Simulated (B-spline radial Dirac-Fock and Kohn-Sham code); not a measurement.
## Internal conversion coefficients of Rn at 461 keV

Z = 86 (radon), transition energy 461 keV. Calculated with an atomic code on a B-spline grid, using a Dirac-Hartree-Slater potential of the neutral atom with a Latter tail (no hole, which puts coefficients of high multipoles low close above an edge), finite nucleus with surface currents. Subshells that would emit electrons below 1 keV are left out.

| subshell | electron energy (keV) | E1 | E3 | E4 | M2 | M5 |
| --- | --- | --- | --- | --- | --- | --- |
| K | 362.60 | 0.0107 | 0.0705 | 0.173 | 0.417 | 4.63 |
| L1 | 442.95 | 0.00143 | 0.0160 | 0.0581 | 0.0822 | 1.94 |
| L2 | 443.66 | 0.000237 | 0.0421 | 0.223 | 0.0125 | 0.664 |
| L3 | 446.38 | 0.000156 | 0.0102 | 0.0460 | 0.00353 | 1.53 |
| M1 | 456.52 | 0.000327 | 0.00407 | 0.0156 | 0.0199 | 0.529 |
| M2 | 456.84 | 6.06e-05 | 0.0114 | 0.0615 | 0.00337 | 0.190 |
| M3 | 457.46 | 4.15e-05 | 0.00286 | 0.0131 | 0.000996 | 0.477 |
| M4 | 457.98 | 6.93e-07 | 4.34e-05 | 0.000781 | 1.49e-05 | 0.0131 |
| M5 | 458.11 | 8.40e-07 | 3.11e-05 | 0.000367 | 2.00e-06 | 0.0101 |
| N1 | 459.90 | 8.64e-05 | 0.00110 | 0.00430 | 0.00534 | 0.146 |
| N2 | 460.07 | 1.59e-05 | 0.00302 | 0.0164 | 0.000892 | 0.0511 |
| N3 | 460.23 | 1.08e-05 | 0.000755 | 0.00346 | 0.000263 | 0.129 |
| N4 | 460.43 | 2.01e-07 | 1.27e-05 | 0.000230 | 4.38e-06 | 0.00391 |
| N5 | 460.46 | 2.41e-07 | 9.06e-06 | 0.000108 | 5.77e-07 | 0.00302 |
| N6 | 460.76 | 4.78e-10 | 1.37e-08 | 9.22e-08 | 1.61e-09 | 8.05e-06 |
| N7 | 460.76 | 7.54e-10 | 9.71e-09 | 7.27e-08 | 1.47e-09 | 2.07e-06 |
| total |  | 0.0131 | 0.163 | 0.622 | 0.548 | 10.4 |

Q: For a pure M5 transition, what fraction of decays emits a photon?

A: 1/(1 + α) = 0.0877 with the total α = 10.4; the total includes the outer subshells that are not listed.
